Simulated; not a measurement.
`B[SiH](C)S` + HCl → `B[SiH](C)Cl` + H₂S at 500 K and 1 bar (ligand exchange at the Si–S bond).

Computed with an electronic-structure code on PBE0-D4/def2-TZVP structures; ΔE is electronic, products minus reactants. CCSD(T)/CBS is the MP2 limit (def2-TZVPP, def2-QZVPP) plus CCSD(T) − MP2 in def2-TZVPP, frozen cores. This one scheme is used for every species. Each species was taken in one conformer, which may not be the lowest.

```csv
species,CCSD(T)/CBS energy (Eh),H − E (kJ/mol),S (J/(mol·K))
`B[SiH](C)S`,-753.91453,247.4,424.7
HCl,-460.38127,32.5,201.9
`B[SiH](C)Cl`,-815.33808,222.2,405.5
H₂S,-398.97279,57.0,224.0
```

H − E and S are ideal-gas, rigid-rotor, harmonic terms from PBE0-D4/def2-TZVP, for one conformer and one mirror image of each species. 1 Eh = 2625.50 kJ/mol, R = 8.31446 J/(mol·K).

Question: By hand: ΔE, ΔH, ΔS and ΔG.

Answer: ΔE = (-815.33808) + (-398.97279) − (-753.91453) − (-460.38127) = -0.01507 Eh = -39.6 kJ/mol. Δ(H − E) = 222.2 + 57.0 − 247.4 − 32.5 = -0.7, so ΔH = -40.3 kJ/mol. ΔS = 405.5 + 224.0 − 424.7 − 201.9 = 2.9 J/(mol·K). ΔG = -40.3 − 500 × (2.9)/1000 = -41.8 kJ/mol.

Question: By hand: the equilibrium constant, and the temperature at which ΔG would vanish if ΔH and ΔS stayed fixed.

Answer: log₁₀ K = −ΔG/(RT ln 10) = 4.4. ΔH and −TΔS have one sign here, so there is no such temperature.

The number of gas molecules stays the same, so ΔS is small and ΔH decides. A doubt of 5 kJ/mol in ΔE shifts log₁₀ K by 0.5 here. Other conformers and mirror images would add mixing entropy, several J/(mol·K) or more a flexible species. These are equilibria of isolated gas molecules and say nothing of rates. Largest T1 diagnostic: 0.011 (customary marks: 0.02 for closed shells, 0.045 for open ones).

ΔS is within the doubt of such terms, so its sign, and with it that verdict, could turn.

Wall-clock times of runs on species here (2 to 11 atoms): PBE0-D4/def2-TZVPP single point (4 runs), 0.2 to 8.5 s each; CCSD(T)/def2-QZVPP single point (2 runs), 0.95 to 8 s each; MP2/def2-QZVPP single point (2 runs), 27 to 56 s each; PBE0-D4/def2-TZVP relaxation (4 runs), 0.6 s to 1.8 min each; CCSD(T)/def2-TZVPP single point (4 runs), 0.25 s to 13 min each; PBE0-D4/def2-TZVP vibrational analysis (4 runs), 1.5 s to 5.8 min each. They ran on 2 threads of Arm Neoverse N1 or Arm Neoverse V2 (where recorded). Some hosts were shared, and the program was a development build.
